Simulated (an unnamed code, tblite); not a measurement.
Cost and result up the ladder for Ti(C5H4Me)Br3 (C₆H₇Br₃Ti) (17 atoms). Total charge 0; singlet. Geometry: r2SCAN-D4/def2-SVP.

```tsv
atom	x (Å)	y (Å)	z (Å)
Ti1	-0.823	-0.933	-0.785
C2	0.700	0.304	0.525
C3	1.917	-0.354	1.088
C4	0.594	0.951	-0.743
C5	-0.736	1.409	-0.907
C6	-1.465	1.066	0.266
C7	-0.581	0.395	1.146
H8	1.646	-1.160	1.785
H9	2.527	0.381	1.641
H10	2.544	-0.780	0.291
H11	1.395	1.032	-1.477
H12	-1.144	1.895	-1.793
H13	-2.528	1.242	0.432
H14	-0.841	-0.027	2.117
Br15	-1.128	-2.718	0.762
Br16	0.770	-1.814	-2.320
Br17	-2.847	-0.888	-2.027
```

The unnamed code on 2 threads of AMD EPYC 7R13 on a shared host and a share (18 GiB) of an NVIDIA H100 80GB HBM3; xTB runs through tblite. Times are rough, summed over both states, and most runs start from the orbitals of an earlier one. PBE0-D4/def2-TZVP serves as the yardstick here, not as an exact answer. The other state is a triplet.

The xTB rows come from tblite. Single mean-field runs in def2-TZVP are fitted with def2-universal-jkfit. HOMO above LUMO, or a gap near zero within one spin, warns that the state may not be the lowest or that an electron is smeared out.

Run but left out: PBE-D4/def2-TZVP (triplet: an occupied level 0.05 eV above an empty one).

xTB has no spin-polarisation term.

```tsv
level	functions	wall time	vertical triplet (eV)	difference from PBE0-D4/def2-TZVP (eV)	remarks
GFN2-xTB	67	–	2.06	-0.42	–
GFN1-xTB	74	–	1.95	-0.53	–
r2SCAN-D4/def2-TZVP	417	19 s	2.61	0.13	gap within one spin near zero (triplet)
PBE0-D4/def2-TZVP	417	21 s	2.48	0.00	–
```
